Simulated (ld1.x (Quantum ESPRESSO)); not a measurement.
# Reading a pseudo-wave (Np)

Columns: radius, all-electron u(r) and pseudo u(r) of the 6p shell (level -23.71 eV) of neptunium in the configuration [Xe] 4f14 5d10 5f4 6s2 6p6 6d1.5 7s1.5 7p0; LDA (PZ), scalar-relativistic, TM scheme, ld1.x (Quantum ESPRESSO) 7.5.

| r (bohr) | all-electron | pseudo |
| --- | --- | --- |
| 0.165 | -0.0093 | 0.0104 |
| 0.330 | 0.1962 | 0.0431 |
| 0.495 | -0.3654 | 0.1029 |
| 0.660 | -0.4315 | 0.1967 |
| 0.825 | -0.1046 | 0.3295 |
| 0.990 | 0.2951 | 0.4953 |
| 1.155 | 0.6076 | 0.6678 |
| 1.320 | 0.7963 | 0.8061 |
| 1.485 | 0.8778 | 0.8783 |
| 1.650 | 0.8822 | 0.8822 |
| 1.815 | 0.8376 | 0.8376 |
| 1.980 | 0.7659 | 0.7659 |
| 2.145 | 0.6822 | 0.6822 |
| 2.310 | 0.5961 | 0.5961 |
| 2.475 | 0.5135 | 0.5135 |
| 2.640 | 0.4376 | 0.4376 |
| 2.805 | 0.3698 | 0.3698 |
| 2.970 | 0.3105 | 0.3105 |
| 3.135 | 0.2592 | 0.2592 |
| 3.300 | 0.2156 | 0.2156 |
| 3.465 | 0.1786 | 0.1786 |
| 3.630 | 0.1476 | 0.1476 |
| 3.795 | 0.1216 | 0.1216 |
| 3.960 | 0.1000 | 0.1000 |
| 4.125 | 0.0820 | 0.0820 |
| 4.290 | 0.0672 | 0.0672 |

Problem. How many radial nodes do the two functions have?

Solution. The all-electron 6p function has n − l − 1 = 4 (the table is too coarse to show those close to the nucleus); the pseudo-wave has 0, since the states of the same l below it are removed with the core.

Problem. At about which radius was the pseudo-wave matched?

Solution. 1.70 bohr. The columns agree to 0.0005 from 1.49 bohr on; several derivatives are matched, so the curves merge somewhat inside the radius.

Problem. Where does each function peak?

Solution. Outermost all-electron maximum near 1.65 bohr, pseudo maximum near 1.65 bohr (to the table’s step).

Problem. Is the pseudo-wave norm-conserving?

Solution. Yes: the TM scheme keeps the norm inside the radius equal to the all-electron one, which fixes the energy derivative of the logarithmic derivative at the level.

Cost: the calculation behind this needed 2.5 s of wall time on one thread (processor not recorded).
